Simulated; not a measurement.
Sm II, configuration [Xe] 4f6 6s1 (the NIST ground configuration).

Calculated with a radial shooting solver on a logarithmic mesh with Libxc functionals: scalar-relativistic Kohn-Sham, OLYP, spin-polarised, spherical densities, finite nucleus; open shells are filled with parallel spins first (spin-orbit coupling, left out, can overturn this in heavy ions); Fermi nuclear charge, rms radius 5.0819 fm.

Energy parts (hartree):
part                       energy
total                 -10430.4128
kinetic                11147.8727
electron-nucleus      -25378.2487
Hartree                 4039.4077
exchange-correlation    -239.4445

Orbitals (lengths in bohr, moments of r in powers of bohr; r(90%) holds 90 % of the orbital's charge):
| orbital | occ. | eigenvalue (hartree) | r(90%) | <r> | <r^2> | <r^4> |
|---|---|---|---|---|---|---|
| 1s up | 1 | -1715.213 | 0.0411 | 0.02275 | 0.0007051 | 1.318e-06 |
| 1s down | 1 | -1715.213 | 0.0411 | 0.02275 | 0.0007051 | 1.318e-06 |
| 2s up | 1 | -280.6372 | 0.150 | 0.09701 | 0.01111 | 0.0002120 |
| 2s down | 1 | -280.6353 | 0.150 | 0.09701 | 0.01111 | 0.0002120 |
| 2p up | 3 | -250.4163 | 0.139 | 0.08547 | 0.008916 | 0.0001572 |
| 2p down | 3 | -250.4150 | 0.139 | 0.08547 | 0.008916 | 0.0001572 |
| 3s up | 1 | -61.68629 | 0.374 | 0.2550 | 0.07428 | 0.008332 |
| 3s down | 1 | -61.61073 | 0.374 | 0.2548 | 0.07415 | 0.008301 |
| 3p up | 3 | -52.23614 | 0.379 | 0.2533 | 0.07437 | 0.008715 |
| 3p down | 3 | -52.16060 | 0.379 | 0.2531 | 0.07421 | 0.008675 |
| 3d up | 5 | -39.44457 | 0.360 | 0.2309 | 0.06273 | 0.007027 |
| 3d down | 5 | -39.38667 | 0.360 | 0.2306 | 0.06254 | 0.006981 |
| 4s up | 1 | -12.48497 | 0.832 | 0.5792 | 0.3786 | 0.2085 |
| 4s down | 1 | -12.30373 | 0.831 | 0.5789 | 0.3782 | 0.2081 |
| 4p up | 3 | -9.37888 | 0.892 | 0.6132 | 0.4277 | 0.2739 |
| 4p down | 3 | -9.19727 | 0.891 | 0.6129 | 0.4273 | 0.2735 |
| 4d up | 5 | -5.02286 | 1.01 | 0.6703 | 0.5215 | 0.4440 |
| 4d down | 5 | -4.83861 | 1.01 | 0.6705 | 0.5221 | 0.4471 |
| 5s up | 1 | -1.85462 | 2.01 | 1.399 | 2.201 | 7.183 |
| 5s down | 1 | -1.74196 | 2.05 | 1.425 | 2.286 | 7.789 |
| 5p up | 3 | -1.10559 | 2.40 | 1.637 | 3.044 | 14.47 |
| 5p down | 3 | -1.02328 | 2.47 | 1.680 | 3.210 | 16.27 |
| 4f up | 6 | -0.36975 | 1.70 | 0.9747 | 1.285 | 5.330 |
| 6s up | 1 | -0.31082 | 5.65 | 3.899 | 17.09 | 440.4 |
| 4f down | 0 | -0.20767 | 1.99 | 1.093 | 1.768 | 14.05 |

The highest occupied level is 6s up at -8.458 eV. Spin moment in Bohr magnetons: 7.

Timing: the calculation behind this needed 0.26 s of wall time on one thread (processor not recorded).
